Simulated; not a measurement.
The numbers below are computed, except where a source is named.
Correlation energies from several functionals, in hartree. Species: Kr [Kr]; Tl3+ [Xe] 4f14 5d10; O4+ [He] 2s2. Level of theory: non-relativistic Kohn-Sham, exchange-only B88, spin-polarised, spherical densities, point nucleus (a radial shooting solver on a logarithmic mesh with Libxc functionals). Every spin shell is full or empty, so the densities are truly spherical. Functionals are evaluated on that one density, not self-consistently.

functional       Kr     Tl3+        O4+
PW92        -3.2670  -8.3059   -0.30769
PZ          -3.2652  -8.3127   -0.30713
PBE         -1.7615  -4.8921   -0.10076
LYP         -1.7487  -4.3061   -0.12389
P86         -2.0040  -5.4867   -0.12115
PW91        -1.9091  -5.2487   -0.11685
AM05        -3.0188  -7.8338   -0.26997
OP (B88)    -1.6878  -4.2385   -0.13397
TPSS        -1.7651  -4.8898   -0.10266
revTPSS     -1.7924  -4.9274   -0.10725
SCAN        -1.7585  -4.9028   -0.10279
r2SCAN      -1.7726  -4.9166   -0.10313
B95         -2.1098  -6.0827   -0.13213
Tao-Mo      -1.6828  -4.7847  -0.079197

Time and hardware: 3 timed runs behind this needed 0.13 to 0.39 s of wall time each, on one thread (processor not recorded).
